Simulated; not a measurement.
A nudged elastic band was laid between two geometries of C2H6BNO2 (12 atoms, charge 0, multiplicity 1).

Theory: RKS PBE-D4/def2-SVP.

| Item | Value |
| --- | --- |
| movable images | 5 |
| climbing image | yes |
| spring | 5.0 eV/Å² |
| optimiser | quadratic models (default) |
| start path | through a guess of the saddle point |
| force threshold | 0.03 eV/Å |
| iteration limit | 60 |
| end points | relaxed |

Initial state:

```xyz
12
Properties=species:S:1:pos:R:3
N -1.820 1.014 1.286
C -0.901 0.262 1.758
O 0.080 -0.269 1.007
C 0.050 0.054 -0.396
B 1.244 -0.643 -1.153
O 1.356 -0.392 -2.486
H -2.456 1.299 2.044
H -0.763 -0.064 2.813
H 0.070 1.161 -0.531
H -0.932 -0.244 -0.833
H 2.039 -1.380 -0.587
H 2.110 -0.857 -2.888
```

Final state:

```xyz
12
Properties=species:S:1:pos:R:3
N -1.186 0.406 2.799
C -1.098 0.460 1.529
O -0.015 -0.054 0.902
C 0.034 0.091 -0.519
B 1.287 -0.663 -1.122
O 1.503 -0.513 -2.456
H -2.077 0.835 3.088
H -1.849 0.900 0.824
H 0.068 1.169 -0.813
H -0.890 -0.321 -0.998
H 2.021 -1.355 -0.435
H 2.280 -1.012 -2.765
```

Task: What changes between the two ends?

Result: No bond is made or broken. The dihedral N1–C2–O3–C4 goes from 0 to -178°.

Task: Give the energies along the band, and the barrier.

Result: It converged. The highest image is number 3 of 0 to 6, 49.0 kJ/mol above the first end and 24.9 kJ/mol above the last; the last end lies 24.0 kJ/mol above the first. A vibrational analysis at the climbing image gives one clearly imaginary mode, 215i cm⁻¹: a first-order saddle point.

```
image  path coordinate (Å)  energy (kJ/mol)  dihedral N1–C2–O3–C4 (°)
    0                 0.00              0.0                         0
    1                 0.92              0.9                         2
    2                 1.84             20.2                        34
    3                 2.76             49.0                        90
    4                 3.67             34.8                       132
    5                 4.57             24.3                       170
    6                 5.47             24.0                      -178
```

Task: What is the geometry of the highest image?

Result: 
```xyz
12
Properties=species:S:1:pos:R:3
N -2.185 0.136 1.659
C -0.940 0.391 1.686
O -0.058 -0.322 0.934
C 0.190 0.193 -0.379
B 1.150 -0.761 -1.193
O 1.560 -0.322 -2.414
H -2.672 0.756 2.327
H -0.446 1.170 2.323
H 0.621 1.226 -0.334
H -0.772 0.296 -0.940
H 1.501 -1.849 -0.763
H 2.128 -0.968 -2.870
```

Task: What are the harmonic wavenumbers there?

Result: 215i, 47, 74, 158, 315, 400, 502, 630, 715, 832, 899, 953, 965, 993, 1017, 1087, 1160, 1188, 1240, 1254, 1354, 1387, 1420, 1692, 2528, 2889, 2908, 2933, 3397, 3750 cm⁻¹.

Time of the run: 2.6 min on 2 threads of Arm Neoverse V2, on a shared host, peak memory 0.15 GiB.
